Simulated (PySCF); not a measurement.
**Electric field gradients of (Cl2In-mu-NH2)2**

Geometry (Å), atoms numbered from 1 in this order:
```xyz
12

In   -1.5218   -0.0209   -0.5485
Cl   -2.1923    1.5817   -2.1110
Cl   -3.0355   -1.6261    0.2177
N    -0.3955    0.8888    1.1033
In    1.5413    0.0155    0.5505
Cl    2.2167   -1.5846    2.1140
Cl    3.0579    1.6180   -0.2146
N     0.4133   -0.9038   -1.0935
H    -0.7194    0.5921    2.0262
H    -0.4111    1.9104    1.0984
H     0.4220   -1.9255   -1.0700
H     0.7400   -0.6283   -2.0216
```

Calculated values (PySCF 2.14.0): field gradients with picture change, PBE0/pcSseg-1 (x2c-TZVPall-2c with s functions decontracted on In), two-component X2C with spin–orbit coupling (screened-nuclear two-electron part), isolated molecule, finite nuclei, PBE0-D3(BJ)/def2-SVP geometry.

Quadrupole moments (barn): 115In 0.77, 35Cl -0.08165, 14N 0.02044.

Task: Give Vzz, the asymmetry η and eQq/h.

Result: 
```
nucleus            atoms  Vzz (au)     η  eQq/h (MHz)
  115In          In1/In5     0.932  0.17        168.6
   35Cl  Cl2/Cl3/Cl6/Cl7     2.132  0.04        -40.9
    14N            N4/N8     0.392  0.94         1.88
```

Task: Where would the pure NQR of 35Cl at Cl2/Cl3/Cl6/Cl7 lie?

Result: I = 3/2: ν = ½|eQq/h|(1 + η²/3)^½ = 20 MHz, an estimate for the free molecule; solids mostly lie some per cent lower.

Task: What do the heavy atoms' gradients become without picture change?

Result: 
```csv
atoms,with picture change,without
In1/In5,0.932,1.044
```

Vzz in au. Without picture change the untransformed operator acts on decoupled orbitals, whose amplitude near the nucleus is too large.

Cost: the PySCF run behind this (12 atoms in its input) took 13 min on one thread of Intel Xeon Platinum 8488C, with a peak memory of 2.8 GiB. The host was shared with other jobs.
